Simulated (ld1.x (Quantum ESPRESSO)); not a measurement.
Logarithmic derivatives: thulium, RRKJ

* Element: Tm
* Generator: ld1.x (Quantum ESPRESSO) 7.5
* Type: norm-conserving RRKJ (Kleinman–Bylander form)
* Functional: PBE
* Relativity: scalar-relativistic
* Frozen core: [Kr] 4d10 4f13
* Valence charge: 10
* Reference configuration: 5s2 5p6 5d0 6s2 6p0
* Partial waves: 5p (bound): rc 1.75 bohr; 5d (bound, empty): rc 3.55 bohr; 5s (bound): rc 2.10 bohr
* Local potential: the s channel
* Core correction: a·sin(br)/r model core inside 1.40 bohr

Occupied shells without a wave of their own: 6s. They enter only through the test configuration that unscreens the potential, and ld1.x also counts them in the model core charge.

The phase is arctan(r·u′/u) with u = r·R(r), unwrapped; energies in Ry, scanned from -6 to 5 Ry. A pole is an energy at which the radial function vanishes at the test radius. The pseudo phase is shifted by a multiple of π to meet the all-electron one at the reference energy, and phase errors are pseudo minus all-electron; the curves can meet again beyond the range given. Levels narrower than the energy grid can be missing from the lists of poles. n/a: not evaluated, since a narrow level or a reset projector energy made the automatic matching unsafe.

```tsv
channel	radius (bohr)	reference energy (Ry)	poles, all-electron	poles, pseudo	unbroken range about the reference energy with phases within 0.05 rad	phase error 1 Ry above the reference energy (rad)
s	3.85	-3.92	0.52, 4.50	0.13, 3.13	n/a	n/a
p	3.85	-1.98	-1.96, 1.34	-1.96, 1.39	not even at the reference energy	+0.002
d	3.85	-0.06	0.25, 2.92	0.26, 3.36	not even at the reference energy	+0.065
```

The potential misses its own reference levels by up to 1.2 eV, so it is not fit for use. ld1.x takes every shell without a wave as core, so the model core holds the 6s electrons as well and exchange and correlation see them twice. This cancels in the reference configuration, but the file is broken for other ones, and its errors say nothing about a proper core correction.

Phases in the p channel:

```
E (Ry)  all-electron  pseudo
 -6.00         1.461   1.461
 -5.74         1.459   1.459
 -5.48         1.456   1.456
 -5.22         1.453   1.453
 -4.96         1.450   1.450
 -4.70         1.446   1.446
 -4.44         1.442   1.442
 -4.18         1.438   1.438
 -3.92         1.433   1.433
 -3.66         1.427   1.427
 -3.40         1.421   1.421
 -3.14         1.414   1.414
 -2.88         1.405   1.406
 -2.62         1.395   1.395
 -2.36         1.380   1.380
 -2.10         1.342   1.344
 -1.84        -1.749  -1.746
 -1.58        -1.786  -1.785
 -1.32        -1.815  -1.814
 -1.06        -1.852  -1.850
 -0.80        -1.905  -1.903
 -0.54        -1.994  -1.989
 -0.28        -2.176  -2.163
 -0.02        -2.684  -2.633
  0.24        -3.793  -3.718
  0.50        -4.344  -4.313
  0.76        -4.540  -4.523
  1.02        -4.638  -4.625
  1.28        -4.701  -4.690
  1.54        -4.750  -4.738
  1.80        -4.793  -4.781
  2.06        -4.840  -4.825
  2.32        -4.900  -4.877
  2.58        -4.990  -4.953
  2.84        -5.171  -5.090
  3.10        -5.713  -5.448
  3.36        -6.933  -6.577
  3.62        -7.440  -7.348
  3.88        -7.611  -7.577
  4.14        -7.694  -7.678
  4.40        -7.744  -7.735
  4.66        -7.778  -7.774
  4.92        -7.804  -7.803
```

Run time: the calculation behind this needed 4.2 s on one thread (processor not recorded).
